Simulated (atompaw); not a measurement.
Varying the PAW (atompaw) potential for Hg (Z = 80)

Base potential:

atompaw 4.2.0.5 input, output lines left out:

```
Hg 80
LDA-PW scalarrelativistic loggrid 2001 logderivrange -11 5 401
6 6 5 4 0 0
6 0 1.75
6 1 0.25
0 0 0
c
c
c
c
v
v
c
c
c
v
v
c
c
v
c
2
1.60 1.30 1.20 1.30
n
n
y
-0.1
n
custom polynom vanderbiltortho gaussian
3 0 ultrasoft
1.60
1.60
1.60
1.60
1.60
1.40
```

Cutoffs, loose and tight: the cutoffs (Ry, on a coarse ladder) from which the occupation-weighted sum of valence levels, in a spherical-Bessel basis at the reference potential, stays within 10 and 1 mRy of its value at 400 Ry. They see the waves, projectors and local potential, not the compensation charge or the core. A dash means not determined.

A true bound ghost makes a file unfit for plane-wave use even where its test errors are small: the radial tests pick states by their node count and pass the ghost by.

| change | outcome | cutoff, loose | cutoff, tight | bound ghosts |
| --- | --- | --- | --- | --- |
| base | generated | 55 Ry | 90 Ry | none |
| local potential ultrasoft scheme with l = 3 at 0 Ry, radius 1.02 bohr | failed: atompaw: The overlap operator has at least one negative eigenvalue! | – | – | – |
| wave 5d channel at -0.1 Ry: rc 1.40 bohr becomes 5d channel at 0.83 Ry: rc 1.40 bohr | generated | 55 Ry | 90 Ry | none |
| local potential bessel scheme, radius 1.20 bohr | failed: atompaw: The overlap operator has at least one negative eigenvalue! | – | – | – |
| augmentation gaussian compensation charge, radius 1.30 bohr; PAW radius 1.60 bohr; waves and projectors: custom polynom2 7 10 vanderbiltortho | failed: atompaw: The overlap operator has at least one negative eigenvalue! | – | – | – |
| functional PBEsol | generated | 55 Ry | 90 Ry | none |
| core [Kr] 4d10 4f14 5s2, valence charge 18; reference 5p6 5d10 6s2 6p0; waves now 6s (bound): rc 2.20 bohr; 6s channel at 2.7 Ry: rc 2.20 bohr; 5p (bound): rc 1.25 bohr; 6p (bound): rc 2.20 bohr; 5d (bound): rc 2.20 bohr; 5d channel at 3.05 Ry: rc 1.35 bohr; local potential ultrasoft scheme with l = 3 at 0 Ry, radius 1.55 bohr; core correction smooth core density matched at 1.45 bohr; augmentation gaussian compensation charge, radius 2.00 bohr; PAW radius 2.20 bohr; waves and projectors: custom polynom vanderbiltortho | generated | 40 Ry | 70 Ry | s |
| reference 5s2 5p6 5d10 6s2 6p0 | generated | 55 Ry | 90 Ry | none |
| augmentation gaussian compensation charge, radius 1.12 bohr; PAW radius 1.60 bohr; waves and projectors: custom polynom vanderbiltortho | generated | 55 Ry | 90 Ry | none |
| all radii scaled by about 0.96 (s 1.54, p 1.54, d 1.54 bohr); local potential ultrasoft scheme with l = 3 at 0 Ry, radius 1.14 bohr; augmentation gaussian compensation charge, radius 1.24 bohr; PAW radius 1.54 bohr; waves and projectors: custom polynom vanderbiltortho; core correction smooth core density matched at 1.24 bohr | failed: atompaw: The overlap operator has at least one negative eigenvalue! | – | – | – |

(1) What comes out with this change to the base: augmentation gaussian compensation charge, radius 1.30 bohr; PAW radius 1.60 bohr; waves and projectors: custom rrkj vanderbiltortho?

Answers

(1) outcome: generated, no UPF (negative core plus compensation charge); cutoff, loose: 50 Ry; cutoff, tight: 90 Ry; bound ghosts: none.

Time and hardware: 11 timed runs behind this (4 unconverged or failed) lasted 6.5 to 7.4 s of wall time each (median 6.9 s), on one thread (processor not recorded).
